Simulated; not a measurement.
Relaxation path of Ti(OH)4 (intended: bonds 4 H–O, 4 O–Ti) (every atom displaced at random, sigma 0.30 A). Method: PBE/def2-TZVP, unrestricted.

```xyz
9

Ti    -0.1842     0.2378     0.2761
O      1.5087    -0.3233    -0.8158
H      2.8181    -0.7335    -1.1611
O      0.1683    -0.0067     1.6384
H      0.8341     1.0770     2.6682
O     -1.1280     1.3615    -0.3704
H     -1.1626     1.4627    -1.8599
O     -1.2752    -1.1189    -0.4984
H     -1.5792    -1.9566     0.1229
```
Charge 0, spin multiplicity 3.

Energy above the end point at the optimiser's evaluations (trial steps that it rejected included):

(evaluation, kcal/mol): (1, 210.46); (9, 1.87); (16, 0.41); (24, 0.27); (32, 0.26); (40, 0.25); (47, 0.25); (55, 0.27); (63, 0.19); (71, 0.10); (78, 0.04); (86, 0.00)

Distances along the way (Å):

| evaluation | H5–H7 | O4–H5 |
|---|---|---|
| 1 | 4.96 | 1.64 |
| 18 | 5.40 | 3.08 |
| 35 | 5.61 | 3.43 |
| 52 | 4.65 | 3.50 |
| 69 | 2.64 | 3.81 |
| 86 | 2.23 | 4.84 |

Outcome: it ends as a complex of H3O4Ti + H (closest contact H5···H7 2.2 Å); minimum of the loosely bound pieces (C1). The multiplicity was held at 3; other spin states were not compared, and one may lie lower. Which piece holds the spin is not read from the run. Distances between the pieces and their soft modes are only loosely converged. Another start of this set ends 31.3 kcal/mol lower at this level (the intended structure, bonds 4 H–O, 4 O–Ti; C1). <S²> = 2.01.
